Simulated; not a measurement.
Q: Valence configurations of No+ (all share [Rn]). Calculated with a radial shooting solver on a logarithmic mesh with Libxc functionals: scalar-relativistic Kohn-Sham, r2SCAN, spin-polarised, spherical densities, finite nucleus; open shells are filled with parallel spins first (spin-orbit coupling, left out, can overturn this in heavy ions); meta-GGA in the generalised Kohn-Sham scheme; Fermi nuclear charge, rms radius 5.9 fm (estimated from 0.836 A^(1/3) + 0.57 fm). Order these by energy: 5f14 6d1; 5f12 6d2 7s1; 5f12 7s1 7p2; 5f13.5 6d0.5 7s1; 5f14 7s1; 5f13.5 7s1 7p0.5; 5f13 7s2; 5f13 6d1 7s1; 5f13 7s1 7p1; 5f12 6d1 7p2.

A: From the lowest, in eV above it: 5f14 7s1 0.000; 5f13.5 6d0.5 7s1 3.807; 5f14 6d1 3.924; 5f13.5 7s1 7p0.5 4.529; 5f13 7s2 5.961; 5f13 6d1 7s1 8.295; 5f13 7s1 7p1 10.466; 5f12 6d2 7s1 19.311; 5f12 7s1 7p2 26.960; 5f12 6d1 7p2 29.154. NIST lists [Rn] 5f14 7s1 as the ground configuration; this level of theory agrees among the configurations tried. The energies are those of spherical high-spin densities, not of single terms.

Timing: 10 timed runs behind this took 0.31 to 0.34 s of wall time each (median 0.33 s), on one thread (processor not recorded).
